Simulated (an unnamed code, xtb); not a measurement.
One start, two levels: SiCl2(OH)2, start shape: trigonal monopyramidal, Cl at the apex.

```xyz
7

Si    -0.0261     0.1584    -0.1990
Cl     0.6069     1.5003     1.2135
Cl    -0.1343     1.6655    -1.5823
O     -1.3811    -0.2138     0.7619
H     -1.9791    -0.8792     0.3871
O      1.4187    -0.7218    -0.0103
H      1.4949    -1.5095    -0.5711
```
Charge 0, spin multiplicity 1.

With GFN2-xTB in xtb 6.7.1 the first stationary point (first-order saddle, 186i cm⁻¹; Cs, tetrahedral, probably held by the symmetry of the start) lies 33.2 kcal/mol below the start; after following the imaginary mode down by a further 1.77 kcal/mol, the intended bonds are there, in a shape that is tetrahedral; point group C1.

**Question.** What does B3LYP (VWN5)-D3(BJ)/def2-TZVP, restricted (unnamed code) give from the same start?

**Answer.** The same connectivity: the first stationary point (first-order saddle, 211i cm⁻¹; Cs, tetrahedral, probably held by the symmetry of the start) lies 44.4 kcal/mol below the start; after following the imaginary mode down by a further 1.36 kcal/mol, the intended bonds are there, in a shape that is tetrahedral; point group C1.
Bonds (Å): Si1–Cl2 2.037, Si1–Cl3 2.056, Si1–O4 1.626, Si1–O6 1.619, O4–H5 0.961, O6–H7 0.962; angles (°): Cl2–Si1–Cl3 108.1, Cl2–Si1–O4 112.2, Cl2–Si1–O6 106.7, Cl3–Si1–O4 109.0, Cl3–Si1–O6 111.8, O4–Si1–O6 109.0, Si1–O4–H5 119.0, Si1–O6–H7 118.3.  Bonds are judged by distance (1.2 times the sum of covalent radii, 1.32 for bridging hydrogen, 1.5 where pieces are held stiffly; atoms across a flat four-ring of two O, N, S or halogen bridges, and doubly bridged s-block atoms, are not joined).
